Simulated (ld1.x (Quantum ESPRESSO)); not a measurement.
**Building the PAW potential for cadmium (LDA (PZ), non-relativistic).**

- Element: cadmium (Cd)
- Generator: ld1.x (Quantum ESPRESSO) 7.5
- Type: PAW
- Functional: LDA (PZ)
- Relativity: non-relativistic
- Frozen core: [Kr]
- Valence charge: 12
- Reference configuration: 4d10 5s0.5 5p0 (charge +1.5)
- Partial waves: 5s (bound): rcut 1.90, rcutus 2.55 bohr; 5s channel at -0.25 Ry: rcut 1.90, rcutus 2.55 bohr; 5p (bound, empty): rcut 2.40, rcutus 2.55 bohr; 5p channel at 3.2 Ry: rcut 2.40, rcutus 2.55 bohr; 4d (bound): rcut 0.85, rcutus 1.10 bohr; 4d channel at -1.3 Ry: rcut 0.85, rcutus 1.10 bohr
- Local potential: all-electron potential smoothed inside 1.20 bohr (lloc = -1)
- Core correction: a·sin(br)/r model core, default radius (ld1.x builds one for every PAW set, though the input has nlcc=.false.)
- Augmentation charge: PSQ, inside the norm-conserving radii

All-electron outer shells of the reference configuration (LDA (PZ), non-relativistic, ld1.x):

| shell | level (eV) | outermost node (bohr) | outermost maximum (bohr) |
| --- | --- | --- | --- |
| 4p | -78.63 | 0.44 | 0.85 |
| 4d | -26.13 | 0.42 | 0.98 |
| 5s | -16.62 | 1.10 | 2.26 |
| 5p | -10.97 | 1.20 | 2.73 |

What the tests gave:

```
Ghost test                                : ghost state, extra bound levels that the all-electron valence spectrum of the same l lacks: p at -51.4 eV (s not tested); a true bound ghost makes a file unfit for plane-wave use (spherical-Bessel basis up to 400 Ry, 20 bohr box)
Largest excitation error                  : -720 meV (all-electron minus pseudo) for 4d8 5s0 5p0, out of 7 test configurations
Lowest eigenvalue of the overlap operator : -0.00 (s channel); it is negative, so in a basis up to 400 Ry S is not positive definite and the file is unfit for use
Density cutoff estimated by the generator : 535 Ry
```

Note: ghost state, extra bound levels that the all-electron valence spectrum of the same l lacks: p at -51.4 eV (s not tested). A true bound ghost makes a file unfit for plane-wave use. Its overlap operator is not positive definite in a basis up to 400 Ry (lowest eigenvalue s -0.0042), so the file is unfit for use: the generalised eigenproblem breaks down once the basis is large enough, and its test numbers describe a broken file.

Generation and tests took about 3.1 s on one core of a shared server CPU.
